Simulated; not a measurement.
The numbers below are computed, except where a source is named.
Task: Isoelectronic series with 48 electrons, all held in the configuration [Kr] 4d10 4f2, which need not be the ground one along the series. Code: a radial shooting solver on a logarithmic mesh with Libxc functionals. Model: scalar-relativistic Kohn-Sham, PBE, spin-polarised, spherical densities, point nucleus; open shells are filled with parallel spins first (spin-orbit coupling, left out, can overturn this in heavy ions). Total energies (hartree) and orbital eigenvalues (hartree) (* marks an orbital that is empty in some or all of the ions):

ion,E (hartree),5s up*,4f down*,4f up,4d down,4d up
Rn38+,-22726.5112,-48.20024,-58.82467,-59.00548,-69.35118,-69.50253
Ac41+,-24693.1412,-55.11025,-67.59120,-67.78343,-78.87486,-79.03378
U44+,-26766.3113,-62.53568,-76.92697,-77.13056,-88.99158,-89.15807
Am47+,-28951.4441,-70.49849,-86.83138,-87.04628,-99.70356,-99.87762
Md53+,-33683.9908,-88.14361,-108.3449,-108.5822,-122.9234,-123.1127
Rf56+,-36247.7344,-97.89224,-119.9537,-120.2022,-135.4368,-135.6337
Bh59+,-38956.8705,-108.3137,-132.1306,-132.3903,-148.5564,-148.7610
Ds62+,-41824.7380,-119.4614,-144.8756,-145.1464,-162.2852,-162.4975
Lv68+,-48109.3529,-144.2207,-172.0696,-172.3625,-191.5816,-191.8096

Estimate the row of Cf50+.

Result: E (hartree) -31254.8565; 5s up* -79.02437; 4f down* -97.30407; 4f up -97.53023; 4d down -111.0133; 4d up -111.1949.

Time and hardware: 10 timed runs behind this took 0.34 to 6 s of wall time each (median 0.39 s), on one thread of Intel Xeon Platinum 8259CL. The hosts were shared, so the times are rough.
